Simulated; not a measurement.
Task: All-electron atom: the neptunium ion Np77+ in [Ne] 3s2 3p4. Calculated with a radial shooting solver on a logarithmic mesh with Libxc functionals: scalar-relativistic Kohn-Sham, BLYP, spin-polarised, spherical densities, finite nucleus; open shells are filled with parallel spins first (spin-orbit coupling, left out, can overturn this in heavy ions); Fermi nuclear charge, rms radius 5.7436 fm. Some entries of the table are withheld. Estimate them.

| orbital | occ. | eigenvalue (eV) | <1/r> (bohr^-1) | <r^2> (bohr^2) |
|---|---|---|---|---|
| 1s up | 1 | -126117.0 | 125.0 | 0.0002539 |
| 1s down | 1 | -126106.8 | 125.0 | 0.0002538 |
| 2s up | 1 | -29190.13 | 29.75 | 0.003719 |
| 2s down | 1 | -29183.00 | 29.75 | 0.003718 |
| 2p up | 3 | -25378.21 | 24.72 | 0.003316 |
| 2p down | 3 | -25368.21 | 24.72 | 0.003315 |
| 3s up | 1 | -11633.11 | 11.73 | 0.02138 |
| 3s down | 1 | -11604.54 | 11.73 | 0.02140 |
| 3p up | 3 | (1) | 10.31 | 0.02215 |
| 3p down | 1 | (2) | 10.31 | 0.02217 |

Result: 
(1) 3p up eigenvalue (eV): -10537.65
(2) 3p down eigenvalue (eV): -10509.30

Run time: the run behind this needed 0.14 s of wall time on one thread (processor not recorded).
